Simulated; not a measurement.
Species: neutral protactinium. Configuration: [Rn] 5f2 6d1 7s2 (the NIST ground configuration).

Method: non-relativistic Kohn-Sham, PBE, spin-polarised, spherical densities, point nucleus; open shells are filled with parallel spins first (spin-orbit coupling, left out, can overturn this in heavy ions); relativity is left out, which matters for an element this heavy; computed with a radial shooting solver on a logarithmic mesh with Libxc functionals.

Energy parts (hartree):
part                       energy
total                 -25011.1895
kinetic                25006.0820
electron-nucleus      -59333.5728
Hartree                 9743.7679
exchange-correlation    -427.4666

Orbitals (lengths in bohr, moments of r in powers of bohr; <r^-3> diverges for s and p1/2; r(max) is where P^2 peaks; r(90%) holds 90 % of the orbital's charge):
orbital  occ.  eigenvalue (hartree)   r(max)      <r^2>  <r^-3>  r(90%)
1s down     1             -3608.512  0.01103  0.0003689       -  0.0295
1s up       1             -3608.512  0.01103  0.0003689       -  0.0295
2s up       1             -624.1572  0.05972   0.005671       -   0.107
2s down     1             -624.1562  0.05972   0.005671       -   0.107
2p up       3             -603.5965  0.04623   0.004165   27190  0.0946
2p down     3             -603.5958  0.04623   0.004165   27190  0.0946
3s up       1             -156.5315   0.1616    0.03424       -   0.252
3s down     1             -156.5225   0.1616    0.03424       -   0.252
3p up       3             -146.5066   0.1514    0.03126    6135   0.244
3p down     3             -146.4984   0.1514    0.03126    6136   0.244
3d up       5             -127.7819   0.1181    0.02368    1115   0.220
3d down     5             -127.7757   0.1181    0.02368    1115   0.220
4s up       1             -39.11217   0.3530     0.1548       -   0.528
4s down     1             -39.10859   0.3530     0.1548       -   0.528
4p up       3             -34.51003   0.3498     0.1556    1571   0.533
4p down     3             -34.50617   0.3498     0.1556    1571   0.533
4d up       5             -25.93972   0.3375     0.1552   261.1   0.542
4d down     5             -25.93499   0.3376     0.1551   261.1   0.542
4f up       7             -14.09522   0.2876     0.1482   66.39   0.550
4f down     7             -14.08782   0.2876     0.1481   66.38   0.550
5s up       1              -8.48706   0.7307     0.6638       -    1.09
5s down     1              -8.45203   0.7301     0.6623       -    1.09
5p up       3              -6.72994   0.7545     0.7279   365.7    1.14
5p down     3              -6.69228   0.7538     0.7260   367.2    1.14
5d up       5              -3.67721   0.8153     0.9226   49.99    1.31
5d down     5              -3.63400   0.8141     0.9198   50.27    1.31
6s up       1              -1.30114    1.573      3.298       -    2.44
6s down     1              -1.25557    1.575      3.320       -    2.45
6p up       3              -0.81378    1.726      4.204   58.95    2.78
6p down     3              -0.77177    1.730      4.253   58.01    2.80
5f up       2              -0.33161    1.036      2.282   5.959    2.18
5f down     0              -0.28297    1.034      2.326   5.949    2.21
6d up       1              -0.15004    2.309      10.35   4.025    4.60
7s up       1              -0.13011    4.073      24.66       -    6.80
6d down     0              -0.12185    2.339      11.43   3.677    4.88
7s down     1              -0.11809    4.201      26.39       -    7.05
7p up       0              -0.05498    5.079      41.29   4.373    8.92
7p down     0              -0.04877    5.244      45.14   3.799    9.36

The highest occupied level is 7s down at -3.213 eV. The configuration is held as typed, so some empty levels lie below it. The spin density at the nucleus is 0.022 e/bohr^3 (1s 0.002, 2s -0.093, 3s -0.269, 4s 0.129, 5s -1.439, 6s 0.809, 7s 0.883). Spin moment in Bohr magnetons: 3. The density falls to 0.001 e/bohr^3 at r = 5.62 bohr. The electron density at the nucleus is 5.437e+05 e/bohr^3. Virial ratio -V/T = 2.00020.

Timing: the run behind this took 0.23 s (wall time) on one thread (processor not recorded).
